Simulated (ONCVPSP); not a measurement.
What one change does to a pseudopotential (plutonium (Pu), ONCV)

* Element: plutonium
* Generator: ONCVPSP 4.0.1
* Type: optimised norm-conserving Vanderbilt (ONCV)
* Functional: PBE
* Relativity: scalar-relativistic
* Frozen core: [Xe] 4f14 5d10
* Valence charge: 16
* Reference configuration: 5f6 6s2 6p6 7s1 7p1
* Partial waves: 6s+7s: rc 2.25 bohr, ncon 3, nbas 8, qcut 5.4 1/bohr, 2 projectors; 6p+7p: rc 2.35 bohr, ncon 3, nbas 7, qcut 4.6 1/bohr, 2 projectors; d scattering state at 0.1 Ha: rc 2.20 bohr, ncon 3, nbas 7, qcut 4.9 1/bohr, 2 projectors, debl 2 Ha; 5f: rc 1.10 bohr, ncon 4, nbas 9, qcut 9.2 1/bohr, 2 projectors, debl 1.8 Ha
* Local potential: polynomial inside 0.80 bohr (lpopt 5, dvloc0 0 Ha)
* Core correction: polynomial model core, fcfact 0.45

In the d channel the program set the typed energies aside and used 0.050, 2.050 Ha.

All-electron outer shells of the reference configuration (PBE, scalar-relativistic, ld1.x):

```
shell  level (eV)  outermost node (bohr)  outermost maximum (bohr)
   5d     -107.46                   0.41                      0.76
   6s      -50.58                   0.75                      1.29
   6p      -23.94                   0.85                      1.56
   7s       -4.79                   1.69                      3.43
   5f       -3.48                   0.42                      0.99
   7p       -1.67                   2.17                      5.05
```

Change: s: qcut 6.6.

Cutoffs: the cutoffs (Ha) at which the residual kinetic energy of the hardest occupied pseudo-wave falls to 1 and 0.1 mHa per electron; they do not see the model core or the augmentation charge, which bear on the density cutoff. Errors are all-electron minus pseudo energies relative to the spin-unpolarised reference configuration.

Problem. Predict the effect on cutoff, ghosts and configuration errors.

Solution. The potential gets neither clearly harder nor softer (244 Ha and 290 Ha → 244 Ha and 290 Ha); both files keep a bound ghost (d, p, s); the lowest positive-energy flag moves from s at 17.4 eV to s at 30.4 eV; the errors of the 3 common tests hardly move.

```csv
quantity,base,changed
"cutoff, loose",244 Ha,244 Ha
"cutoff, tight",290 Ha,290 Ha
loose cutoff by channel,"s 10.0 Ha, p 5.2 Ha, f 244 Ha","s 13 Ha, p 5.2 Ha, f 244 Ha"
bound ghosts,"s, p, d","s, p, d"
GHOST(+) flags under 300 eV,s at 17.4 eV,s at 30.4 eV
tests with a reliable result,3 of 4,3 of 4
"error for 5f6 6s2 6p6 7s2 7p0, meV [ΔE -3.01 eV]",+1.7,+1.6
"error for 5f6 6s2 6p6 7s1 7p0, meV [ΔE 3.32 eV]",-2.5,-2.5
"error for 5f6 6s2 6p6 7s0 7p0, meV [ΔE 15.04 eV]",-10,-11
s: phases at 2.28 bohr within 0.05 rad from the reference energy up to (Ha; the scan ends near 5),0.5,1.0
p: phases at 2.38 bohr within 0.05 rad from the reference energy up to (Ha; the scan ends near 5),1.5,1.5
d: phases at 2.23 bohr within 0.05 rad from the reference energy up to (Ha; the scan ends near 5),3.7,3.7
f: phases at 1.12 bohr within 0.05 rad from the reference energy up to (Ha; the scan ends near 5),to the end of the scan,to the end of the scan
"rms error of d²Exc/dni dnj with the model core, mHa",0.99,0.70
```

 A true bound ghost makes a file unfit for plane-wave use even where its test errors are small: the radial tests pick states by their node count and pass the ghost by.

The phases are scanned on a grid, which can step over a narrow ghost, so a range of agreement may be shorter than given.

Cost: of two timed runs behind this, the shorter needed 8.4 s of wall time and the longer 10 s, on one thread (processor not recorded).
